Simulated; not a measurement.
Start from `S/C=[CH]\[GeH3]` and change one atom or group to get `[SiH3]O/C=C\S`.

PBE0-D4/def2-TZVP geometries, multiplicity 1. Each molecule was computed in one conformer, which needn't be the lowest.

Scalar relativity is left out up to krypton.

```tsv
property	`S/C=[CH]\[GeH3]`
size of the dipole moment (PBE/def2-TZVPP) / D	1.64
HOMO–LUMO gap (ωB97M-V/def2-TZVPP) / eV	10.35
LUMO energy (ωB97M-V/def2-TZVPP) / eV	1.59
HOMO energy (B3LYP/def2-TZVPP) / eV	-6.44
size of the dipole moment (B3LYP/def2-TZVPP) / D	1.64
HOMO–LUMO gap (PBE/def2-TZVPP) / eV	4.24
```

Problem. Give the same properties after the change, and the shifts. (Best estimate.)

Solution. The program gave:
```tsv
property	`[SiH3]O/C=C\S`	shift
size of the dipole moment (PBE/def2-TZVPP) / D	1.74	0.10
HOMO–LUMO gap (ωB97M-V/def2-TZVPP) / eV	9.79	-0.56
LUMO energy (ωB97M-V/def2-TZVPP) / eV	1.63	0.04
HOMO energy (B3LYP/def2-TZVPP) / eV	-5.83	0.61
size of the dipole moment (B3LYP/def2-TZVPP) / D	1.82	0.18
HOMO–LUMO gap (PBE/def2-TZVPP) / eV	4.02	-0.22
```

With PBE0 the HOMO rises by 0.62 eV and the LUMO rises by 0.38 eV, so the gap narrows by about 0.24 eV. PBE moves the HOMO by 0.63 eV and ωB97M-V by 0.60 eV. Dipoles are sizes alone; their direction can turn.

Positive LUMOs are unbound, so they and the gaps depend on the basis.

B3LYP here is the variant with VWN-RPA as its local correlation; programs differ in this.

Wall-clock times of runs on species here (10 to 11 atoms): PBE0-D4/def2-TZVPP single point (2 runs), 2.5 to 3.7 s each; B97M-V/def2-TZVPP single point, 6 s; wB97M-V/def2-TZVPP single point (2 runs), 8.5 to 14 s each; PBE0-D4/def2-TZVP relaxation (2 runs), 27 to 29 s each; PBE0-D4/def2-TZVP vibrational analysis, 1.8 min. They ran on 4 threads of Arm Neoverse V1 or Intel Xeon at 2.8 GHz. The hosts were shared, and the program was a development build.
